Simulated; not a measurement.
Values are calculated unless marked as measured or tabulated.
The hassium ion Hs+, configuration [Rn] 5f14 6d5 7s2.

Code: a radial shooting solver on a logarithmic mesh with Libxc functionals. Model: Dirac Kohn-Sham, PBE, spin-unpolarised, spherical densities, finite nucleus; open shells are shared between the two j in proportion to 2j + 1; Fermi nuclear charge, rms radius 5.97 fm (estimated from 0.836 A^(1/3) + 0.57 fm).

Energy parts (hartree):
| part | energy |
|---|---|
| total | -42860.8817 |
| kinetic | 58844.7663 |
| electron-nucleus | -116499.8231 |
| Hartree | 15446.6038 |
| exchange-correlation | -652.4288 |

Orbitals (lengths in bohr, moments of r in powers of bohr; r(max) is where P^2 peaks):
| orbital | occ. | eigenvalue (hartree) | <r^4> | r(max) | <1/r> |
|---|---|---|---|---|---|
| 1s1/2 | 2 | -6375.378 | 7.873e-08 | 0.005810 | 169.8 |
| 2s1/2 | 2 | -1272.704 | 9.692e-06 | 0.03715 | 44.90 |
| 2p1/2 | 2 | -1237.837 | 5.157e-06 | 0.02481 | 45.29 |
| 2p3/2 | 4 | -913.2693 | 0.00001385 | 0.03611 | 27.52 |
| 3s1/2 | 2 | -337.4690 | 0.0003470 | 0.1064 | 15.89 |
| 3p1/2 | 2 | -320.6110 | 0.0002824 | 0.09709 | 15.89 |
| 3p3/2 | 4 | -242.8056 | 0.0005761 | 0.1191 | 11.16 |
| 3d3/2 | 4 | -216.3523 | 0.0003495 | 0.09031 | 11.06 |
| 3d5/2 | 6 | -202.4508 | 0.0004208 | 0.09579 | 10.30 |
| 4s1/2 | 2 | -94.38997 | 0.006579 | 0.2356 | 6.783 |
| 4p1/2 | 2 | -86.25165 | 0.006393 | 0.2300 | 6.698 |
| 4p3/2 | 4 | -64.42030 | 0.01185 | 0.2706 | 5.086 |
| 4d3/2 | 4 | -51.70254 | 0.01140 | 0.2566 | 4.917 |
| 4d5/2 | 6 | -48.04176 | 0.01329 | 0.2673 | 4.647 |
| 4f5/2 | 6 | -31.31312 | 0.01128 | 0.2199 | 4.427 |
| 4f7/2 | 8 | -30.25333 | 0.01212 | 0.2244 | 4.326 |
| 5s1/2 | 2 | -23.63727 | 0.09907 | 0.4722 | 3.118 |
| 5p1/2 | 2 | -20.08634 | 0.1099 | 0.4779 | 3.013 |
| 5p3/2 | 4 | -14.03934 | 0.2050 | 0.5557 | 2.387 |
| 5d3/2 | 4 | -8.85835 | 0.2852 | 0.5785 | 2.177 |
| 5d5/2 | 6 | -7.98554 | 0.3375 | 0.6013 | 2.066 |
| 6s1/2 | 2 | -4.17823 | 1.966 | 0.9560 | 1.347 |
| 6p1/2 | 2 | -2.98318 | 2.789 | 1.013 | 1.230 |
| 5f5/2 | 6 | -2.01367 | 0.9642 | 0.6644 | 1.649 |
| 6p3/2 | 4 | -1.85860 | 6.356 | 1.215 | 0.9604 |
| 5f7/2 | 8 | -1.84860 | 1.081 | 0.6781 | 1.605 |
| 7s1/2 | 2 | -0.57654 | 87.33 | 2.286 | 0.4885 |
| 6d3/2 | 2 | -0.56801 | 29.02 | 1.522 | 0.6855 |
| 6d5/2 | 3 | -0.48950 | 39.42 | 1.618 | 0.6353 |

The highest occupied level is 6d5/2 at -13.320 eV. The density falls to 0.001 e/bohr^3 at r = 4.32 bohr. For comparison, the ionisation energy in NIST's Atomic Spectra Database is 18.2 eV (semi-empirical). In exact Kohn-Sham theory the highest level is minus the ionisation energy, but local and semilocal functionals leave it too shallow, through self-interaction and a potential that decays too fast; potentials with the right tail come closer. The electron density at the nucleus is 2.46e+07 e/bohr^3.

Beside tabulated values, note that spin-unpolarised runs miss the spin-polarisation part of the exchange energy of open shells.

Time and hardware: the calculation behind this took 0.21 s (wall time) on one thread (processor not recorded).
